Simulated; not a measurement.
Coupled-cluster diagnostics for MgMe(vinyl) (C₃H₆Mg).

Geometry of the singlet (PBE-D4/def2-SVP):

```xyz
10

Mg   -0.267   -0.267   -0.412
C    -1.272    0.153   -2.213
H    -0.647    0.754   -2.909
H    -2.209    0.728   -2.045
H    -1.556   -0.776   -2.753
C     0.741   -0.669    1.385
C     1.284    0.302    2.158
H     0.873   -1.698    1.783
H     1.236    1.377    1.896
H     1.817    0.095    3.109
```

Correlated methods freeze 4 core orbitals; core or outer-core shells of Mg are correlated, in sets that lack core-valence functions.

**Question.** Estimate the CCSD(T) correlation energy, the shares of MP2 and (T), T1 and the reference's ⟨S²⟩ for: charge 0, singlet, own geometry in def2-TZVPP; and the rough time on 4 threads of Arm Neoverse V1 on a shared host.

**Answer.** 
```csv
state,basis,correlation (eV),MP2 share (%),(T) share (%),T1,⟨S²⟩ (pure),wall time
"charge 0, singlet, own geometry",def2-TZVPP,-21.280,91.2,3.5,0.010,0.00 (0.00),66 s
```
Customary marks for T1 are 0.02 (closed shells), 0.045 (open shells) and about 0.05 (3d metals). T1 stays under 0.02 throughout.
